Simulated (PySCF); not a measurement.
**Bonding in `C=[N+](C)[C@@H]([C@@H](C)F)C(F)(F)F`**

C6H10F4N (charge +1).
Numbering: `[CH2:1]=[N+:2]([CH3:3])[C@@H:4]([C@@H:5]([CH3:6])[F:7])[C:8]([F:9])([F:10])[F:11]` (hydrogens: H12, H13 on C1; H14, H15, H16 on C3; H17 on C4; H18 on C5; H19, H20, H21 on C6)

Structure used (GFN2-xTB), in Å, numbered top down from 1:
```
atom  x, y, z in Å
C1    -1.9238   -0.3364    1.3214
N2    -1.3020   -0.1271    0.2334
C3    -1.8373   -0.5246   -1.0421
C4     0.0426    0.4363    0.2616
C5     1.0849   -0.7294    0.2381
C6     2.4955   -0.2757    0.5495
F7     0.6429   -1.6080    1.2011
C8     0.2873    1.4480   -0.8817
F9     0.5077    0.8451   -2.0501
F10   -0.7783    2.2396   -1.0339
F11    1.3295    2.2131   -0.6065
H12   -1.5090   -0.0431    2.2765
H13   -2.8884   -0.8262    1.3191
H14   -1.1033   -1.0999   -1.6085
H15   -2.7353   -1.1251   -0.9091
H16   -2.0961    0.3552   -1.6371
H17    0.1799    0.9870    1.2019
H18    1.0425   -1.2702   -0.7158
H19    2.5341    0.2880    1.4781
H20    3.1211   -1.1585    0.6612
H21    2.8966    0.3288   -0.2576
```

Bond orders from the PBE0/pcSseg-1 density (PySCF). Isolated species at its GFN2-xTB geometry (one conformer only).

(1) Where do the orders between heavy atoms depart from those drawn in the SMILES?

(2) Set the Mayer orders of the bonds between heavy atoms beside their lengths.

Answers

(1) The largest departure is 0.267, at C1–N2 (drawn double, 1.733). Drawn single, order below 0.88: N2–C3 (0.871), N2–C4 (0.854) and C5–F7 (0.875). The SMILES, with its formal charges, is one Lewis structure only.

(2) 
| bond | drawn as | length (Å) | Mayer order |
| --- | --- | --- | --- |
| C1–N2 | double | 1.271 | 1.733 |
| N2–C3 | single | 1.439 | 0.871 |
| N2–C4 | single | 1.458 | 0.854 |
| C4–C5 | single | 1.564 | 0.926 |
| C5–C6 | single | 1.514 | 1.057 |
| C5–F7 | single | 1.377 | 0.875 |
| C4–C8 | single | 1.546 | 0.947 |
| C8–F9 | single | 1.333 | 0.992 |
| C8–F10 | single | 1.336 | 0.998 |
| C8–F11 | single | 1.322 | 1.032 |

By pair of heavy elements: C–N: lowest N2–C4 (0.854, 1.458 Å), highest C1–N2 (1.733, 1.271 Å). C–C: lowest C4–C5 (0.926, 1.564 Å), highest C5–C6 (1.057, 1.514 Å). C–F: lowest C5–F7 (0.875, 1.377 Å), highest C8–F11 (1.032, 1.322 Å).

Question: And the bonds to hydrogen?

Answer: C–H: 0.91 to 0.95 (10 bonds).

Question: Sum the orders of all bonds at each heavy atom with more than one neighbour and set the sums beside the valence in the SMILES.

Answer: C1 3.590 (drawn 4), N2 3.458 (drawn 4), C3 3.671 (drawn 4), C4 3.641 (drawn 4), C5 3.778 (drawn 4), C6 3.877 (drawn 4), C8 3.969 (drawn 4). Orders between atoms that aren't bonded are not in these sums.

For a closed shell the Mayer order of atoms A and B is Σ (PS)μν (PS)νμ over the basis functions μ on A and ν on B, with P the density and S the overlap matrix.

Cost: the PBE0/pcSseg-1 NMR shielding run behind this (21 atoms in its input) took 55 s of wall time on one thread (processor not recorded).
